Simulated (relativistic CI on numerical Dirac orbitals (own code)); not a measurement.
Radial parameters of Es⁵⁴⁺

Method of calculation: Dirac-Coulomb-Breit CI, orbitals from a KLI potential per configuration, a model potential for QED, unscaled Slater integrals (own radial code, finite nucleus).

Slater integrals F^k, G^k are unscaled and averaged over j, outside the closed core [Ar] 3d10; ζ comes from projecting the Hamiltonian with its Breit term on Σ l·s of the shell.

- 4s2 4p6 4d9: ζ(4d) = 258390 cm⁻¹; <r>(4d) = 0.2846, <r^2>(4d) = 0.09282 (bohr units).
- 4s2 4p6 4d8 4f: F^2(4d,4d) = 349580, F^4(4d,4d) = 237980, ζ(4d) = 258160, F^2(4d,4f) = 353700, F^4(4d,4f) = 229100, G^1(4d,4f) = 345310, G^3(4d,4f) = 243250, G^5(4d,4f) = 180300, ζ(4f) = 55459 cm⁻¹; <r>(4d) = 0.2848, <r^2>(4d) = 0.09293, <r>(4f) = 0.2617, <r^2>(4f) = 0.07741 (bohr units).
- 4s2 4p5 4d10: ζ(4p) = 2.2642e+06 cm⁻¹; <r>(4p) = 0.2823, <r^2>(4p) = 0.09073 (bohr units).

**Question.** Give the Racah parameters of the d shell in 4s2 4p6 4d8 4f.

**Answer.** B = F²/49 − 5F⁴/441 = 4436 cm⁻¹ and C = 35F⁴/441 = 18887 cm⁻¹.

Averages of the first 10 configurations, taken without configuration mixing, which lowers the lowest level and can move excited configurations by several eV; other configurations of the list can lie among them:

```
    Configuration  Parity  States  Average energy above the lowest level (eV)
      4s2 4p6 4d9    even      10                                        34.1
   4s2 4p6 4d8 4f     odd     630                                       404.9
     4s2 4p5 4d10     odd       6                                       518.3
   4s2 4p5 4d9 4f    even     840                                       885.6
      4s 4p6 4d10    even       2                                       990.8
    4s 4p6 4d9 4f     odd     280                                      1358.2
   4s2 4p6 4d8 5s    even      90                                      1016.1
4s2 4p6 4d7 4f 5s     odd    3360                                      1386.1
   4s2 4p6 4d8 5p     odd     270                                      1220.3
   4s2 4p6 4d8 5d    even     450                                      1431.4
```

Time and hardware: the calculation behind this took 1.2 s of wall time on one thread of Arm Neoverse N1. The host was shared with other jobs, which can slow a run.
